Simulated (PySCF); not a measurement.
17O chemical shifts

[PySCF 2.14: coordinates at the PBE0-D3(BJ)/def2-SVP level; GIAO PBE0/pcSseg-1 shieldings; one averaged value for each set of equivalent atoms; in vacuum; a single conformation; no relativistic terms]

Shieldings were converted by a linear fit to measured shifts: 17O (scatter 13.5 ppm rms, 14.3 ppm with the 1 outlier that the fit left out vs liquid water, solution or neat liquid). A few per cent of atoms miss by over 2 rms, more outside the fitted compound classes.

**Question.** Give the 17O shifts of `CC(=O)O[C@@H]1C=CC(=O)C1`.

**Answer.** 
```tsv
compound	environment	δ (ppm)
[CH3:1][C:2](=[O:3])[O:4][C@@H:5]1[CH:6]=[CH:7][C:8](=[O:9])[CH2:10]1	O9: ketone oxygen	534.8
[CH3:1][C:2](=[O:3])[O:4][C@@H:5]1[CH:6]=[CH:7][C:8](=[O:9])[CH2:10]1	O3: ester carbonyl oxygen	373.6
[CH3:1][C:2](=[O:3])[O:4][C@@H:5]1[CH:6]=[CH:7][C:8](=[O:9])[CH2:10]1	O4: ester alkoxy oxygen	172.4
```

**Question.** Order these by 17O shift, lowest first.
A. OCCC(F)(F)F
B. C=C(F)C(N)=O
C. CCOC(F)(F)F

**Answer.** A (-6.7 ppm, alcohol oxygen), C (69.8 ppm, ether oxygen), B (313.9 ppm, amide-type carbonyl oxygen).

In solution the two oxygens of a carboxylic acid give one averaged line by proton exchange, and hydrogen bonding shields acid and N–H amide carbonyl oxygens by tens of ppm; neither is in these numbers.

Run times: 4 timed runs behind this (PBE0/pcSseg-1 NMR shielding; inputs of 10 to 18 atoms) took 12 to 64 s of wall time each, on one thread of Intel Xeon Platinum 8488C (where recorded). Some hosts were shared with other jobs.
